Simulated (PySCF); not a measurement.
Cl3Se, doublet, geometry from GFN2-xTB of the parent state (a state made from the parent by changing its charge; the spin is typed, not shown lowest); PySCF with HF/def2-SVP.

Here is a job for PySCF.
```python
from pyscf import gto, scf

mol = gto.Mole()
mol.atom = '''
    Se   -0.171048    0.207352    0.487115
    Cl   -1.497105   -1.145492   -0.461723
    Cl    0.200067    1.623498   -1.044456
    Cl    1.639134   -0.892711    0.531949
'''
mol.basis = 'def2-svp'
mol.charge = 0
mol.spin = 1
mol.verbose = 4
mol.build()

mf = scf.UHF(mol)
mf.kernel()
```

It wrote (shortened):

```
PySCF version 2.14.0

[INPUT] verbose = 4
[INPUT] num. atoms = 4
[INPUT] num. electrons = 85
[INPUT] charge = 0
[INPUT] spin (= nelec alpha-beta = 2S) = 1
[INPUT] symmetry False subgroup None
[INPUT] Mole.unit = angstrom
[INPUT] Symbol           X                Y                Z      unit          X                Y                Z       unit  Magmom
[INPUT]  1 Se    -0.171048000000   0.207352000000   0.487115000000 AA   -0.323233874155   0.391838491381   0.920513941168 Bohr   0.0
[INPUT]  2 Cl    -1.497105000000  -1.145492000000  -0.461723000000 AA   -2.829118429717  -2.164666157880  -0.872530015413 Bohr   0.0
[INPUT]  3 Cl     0.200067000000   1.623498000000  -1.044456000000 AA    0.378071836563   3.067966583779  -1.973735789159 Bohr   0.0
[INPUT]  4 Cl     1.639134000000  -0.892711000000   0.531949000000 AA    3.097514341463  -1.686979298387   1.005237922236 Bohr   0.0

nuclear repulsion = 572.138442845563
number of shells = 36
number of NR pGTOs = 182
number of NR cGTOs = 86
basis = def2-svp
ecp = {}

******** <class 'pyscf.scf.uhf.UHF'> ********
method = UHF
initial guess = minao
damping factor = 0
level_shift factor = 0
DIIS = <class 'pyscf.scf.diis.CDIIS'>
diis_start_cycle = 1
diis_space = 8
diis_damp = 0
SCF conv_tol = 1e-09
SCF conv_tol_grad = None
SCF max_cycles = 50
direct_scf = True
direct_scf_tol = 1e-13
number electrons alpha = 43  beta = 42
Set gradient conv threshold to 3.16228e-05
init E= -3777.24084587819

cycle= 1 E= -3777.40263543807  delta_E= -0.162  |g|= 0.362  |ddm|= 2.45
cycle= 2 E= -3777.45608119442  delta_E= -0.0534  |g|= 0.252  |ddm|= 0.935
cycle= 3 E= -3777.48735513354  delta_E= -0.0313  |g|= 0.0329  |ddm|= 0.315
cycle= 4 E= -3777.48874936624  delta_E= -0.00139  |g|= 0.0158  |ddm|= 0.0769
cycle= 5 E= -3777.48927175001  delta_E= -0.000522  |g|= 0.00778  |ddm|= 0.0509
cycle= 6 E= -3777.48948704319  delta_E= -0.000215  |g|= 0.00364  |ddm|= 0.041
cycle= 7 E= -3777.48953841843  delta_E= -5.14e-05  |g|= 0.0009  |ddm|= 0.028
cycle= 8 E= -3777.48954074464  delta_E= -2.33e-06  |g|= 0.000346  |ddm|= 0.00411
cycle= 9 E= -3777.48954105871  delta_E= -3.14e-07  |g|= 0.000111  |ddm|= 0.00151
cycle= 10 E= -3777.48954109187  delta_E= -3.32e-08  |g|= 4.26e-05  |ddm|= 0.000555
cycle= 11 E= -3777.48954109702  delta_E= -5.14e-09  |g|= 1.95e-05  |ddm|= 0.000182
cycle= 12 E= -3777.48954109807  delta_E= -1.05e-09  |g|= 5.65e-06  |ddm|= 0.000101
cycle= 13 E= -3777.48954109813  delta_E= -6.73e-11  |g|= 2.01e-06  |ddm|= 2.21e-05
Extra cycle  E= -3777.48954109814  delta_E= -3.64e-12  |g|= 1.11e-06  |ddm|= 6.95e-06
converged SCF energy = -3777.48954109814  <S^2> = 0.7809948  2S+1 = 2.0307583
```
